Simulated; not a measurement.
The numbers below are computed, except where a source is named.
All-electron atom: Lr LIV in [Kr] 4d10 4f4 (the NIST ground configuration).

Code: a radial shooting solver on a logarithmic mesh with Libxc functionals. Model: scalar-relativistic Kohn-Sham, LDA (Slater exchange, VWN5 correlation), spin-polarised, spherical densities, finite nucleus; open shells are filled with parallel spins first (spin-orbit coupling, left out, can overturn this in heavy ions); Fermi nuclear charge, rms radius 5.95 fm (estimated from 0.836 A^(1/3) + 0.57 fm).

Energy parts (hartree):
part                       energy
total                 -35527.6882
kinetic                44587.2501
electron-nucleus      -87317.1795
Hartree                 7656.5146
exchange-correlation    -454.2735

Orbitals (lengths in bohr, moments of r in powers of bohr; r(max) is where P^2 peaks):
orbital,occ.,eigenvalue (hartree),r(max)
1s down,1,-5741.682,0.006499
1s up,1,-5741.682,0.006499
2s up,1,-1200.079,0.04018
2s down,1,-1200.062,0.04018
2p up,3,-970.8376,0.03567
2p down,3,-970.8196,0.03567
3s up,1,-382.5150,0.1146
3s down,1,-382.2232,0.1146
3p up,3,-320.1452,0.1202
3p down,3,-319.8247,0.1202
3d up,5,-275.7792,0.09881
3d down,5,-275.5215,0.09875
4s up,1,-164.2871,0.2481
4s down,1,-163.8844,0.2482
4p up,3,-142.5534,0.2679
4p down,3,-142.1894,0.2681
4d up,5,-125.1638,0.2659
4d down,5,-124.8022,0.2661
4f up,4,-109.7606,0.2188
4f down,0,-109.3234,0.2190
5s up,0,-89.86246,0.4587
5s down,0,-89.68083,0.4592
5p up,0,-80.56801,0.4958
5p down,0,-80.40947,0.4965

The highest occupied level is 4f up at -2986.7 eV. The electron density at the nucleus is 1.77e+07 e/bohr^3 (large components only).

Run time: the calculation behind this took 0.28 s (wall time) on one thread (processor not recorded).
